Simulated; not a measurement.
Ideal-gas functions of BH$_{6}$SbSi, SMILES `[BH2][SbH][SiH3]` at 800 K and 1 bar, from a frequency run at PBE0-D4/def2-TZVP.

Molar mass 166.71 g/mol, point group C1 (symmetry number 1), electronic degeneracy 1, moments of inertia 71.464, 183.285, 240.084 u Å². Harmonic wavenumbers (cm⁻¹, unscaled): 48, 91, 234, 310, 423, 458, 516, 532, 626, 707, 861, 890, 932, 948, 1147, 1967, 2218, 2232, 2237, 2592, 2698.

Use S(trans) = R[1.5 ln M + 2.5 ln T − 1.1517]; rotational temperatures θ = 24.2544 K / I; S(rot) = R[ln(√π/σ · √(T³/θAθBθC)) + 1.5]; for each mode x = 1.438777 ν̃/T, S = R[x/(eˣ − 1) − ln(1 − e⁻ˣ)] and H = RT x/(eˣ − 1); 1 cm⁻¹ = 0.0119627 kJ/mol; R = 8.31446 J/(mol·K).

Q: By hand: the entropy, in J/(mol·K).

A: Translation 193.2. Rotation: θ = 0.3394, 0.1323, 0.101 K, giving 123.0. Vibration, mode by mode: 28.68, 23.37, 15.57, 13.28, 10.79, 10.16, 9.23, 8.99, 7.75, 6.86, 5.46, 5.24, 4.93, 4.82, 3.63, 1.13, 0.78, 0.77, 0.76, 0.45, 0.38, in all 163.0. Electronic 0.0. Sum 479.2 J/(mol·K).

Q: By hand: H − E and G − E in kJ/mol, counted from the electronic energy.

A: Zero-point energy ½ × 22667 × 0.0119627 = 135.6; thermal vibration 61.7; translation, rotation and pV give 4 RT = 26.6. H − E = 223.9 kJ/mol, and G − E = 223.9 − 800 × 479.2/1000 = -159.5 kJ/mol.

Vibration gives 34 % of the entropy, 52.1 J/(mol·K) of it from the modes under 150 cm⁻¹: soft modes count most, and the harmonic formula is weakest for them. The sum counts one conformer and one mirror image; others add a mixing term.

Wall-clock times of runs on this molecule (9 atoms): PBE0-D4/def2-TZVP relaxation, 30 s; PBE0-D4/def2-TZVP vibrational analysis, 2.6 min. They ran on 2 threads of Arm Neoverse V1. The hosts were shared, and the program was a development build.
